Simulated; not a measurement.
A CCSD(T) single point on C$_{2}$H$_{4}$BFO$_{2}$ (`OC1(O)CB1F`).

```yaml
crystal:
  periodic: [false, false, false]
  atoms:
    - {symbol: O, position_ang: [-0.871092, -1.227511, 0.756157]}
    - {symbol: C, position_ang: [-0.341296, -0.365593, -0.189934]}
    - {symbol: O, position_ang: [0.007050, -0.936603, -1.403094]}
    - {symbol: C, position_ang: [0.633755, 0.743178, 0.354948]}
    - {symbol: B, position_ang: [-0.755821, 1.105878, -0.161925]}
    - {symbol: F, position_ang: [-1.631173, 2.044446, -0.391182]}
    - {symbol: H, position_ang: [-0.152400, -1.719262, 1.171565]}
    - {symbol: H, position_ang: [0.856227, -1.384639, -1.307873]}
    - {symbol: H, position_ang: [0.826186, 0.732982, 1.426006]}
    - {symbol: H, position_ang: [1.511663, 0.956025, -0.251767]}
basis:
  gaussian: {orbitals: def2-TZVPP}
correlation: {method: ccsd_t}
output: {orbitals: {seedname: orbitals}}
```

```sh
$ dft run in.yaml --threads 4 --pin off --events-out ev --progress --plain
```

Log, shortened:

```
Functional definition: HF
1520 factors; integrals over basis functions are off by at most 1.4e-3 eV
mean field evaluation 1: about -9574.6418 eV, gradient 4.7e1 eV
mean field evaluation 2: about -9574.9146 eV, gradient 4.7e1 eV
mean field evaluation 4: about -9579.5758 eV, gradient 4.6e0 eV
mean field evaluation 8: about -9579.6601 eV, gradient 3.3e-1 eV
mean field -9579.66065212 eV, -352.0460356381 hartree, gradient 7.0e-6 eV, S^2 0.000000; 0 other end points of the search recorded, 0 dependent functions left out
6 core orbitals not correlated: weight in the atoms' cores, before any rotation towards them, 1.000 or more for the frozen orbitals, at most 0.000 for the correlated occupied ones
reference -9579.66065212 eV, -352.0460356381 hartree; 17, 17 occupied and 219, 219 virtual orbitals, 1520 factors
second order -31.06168619 eV of doubles, -0.00000000 eV of singles
cycle   1  -30.82513189 eV  change    2.4e-1 eV  update   1.1e-1
cycle   2  -31.48333658 eV  change   -6.6e-1 eV  update   3.3e-2
cycle   3  -31.63912544 eV  change   -1.6e-1 eV  update   1.8e-2
cycle   4  -31.62118464 eV  change    1.8e-2 eV  update   4.5e-3
cycle   5  -31.61863556 eV  change    2.5e-3 eV  update   2.4e-3
cycle   6  -31.62036900 eV  change   -1.7e-3 eV  update   8.1e-4
cycle   7  -31.62002113 eV  change    3.5e-4 eV  update   3.7e-4
cycle   8  -31.61980930 eV  change    2.1e-4 eV  update   1.2e-4
cycle   9  -31.61987055 eV  change   -6.1e-5 eV  update   5.5e-5
cycle  10  -31.61988961 eV  change   -1.9e-5 eV  update   1.8e-5
perturbative correction -1.21021644 eV, -0.0444746339 hartree
Total energy: -9612.49075817 eV, -353.2525197825 hartree
```

Hardware: 4 threads of a server CPU on a shared host. Wall time 2.3 min, peak host memory 5.3 GiB.

MP2 recovers 94.6 % of the CCSD(T) correlation energy and the triples give 3.7 %; T1 = 0.0130.
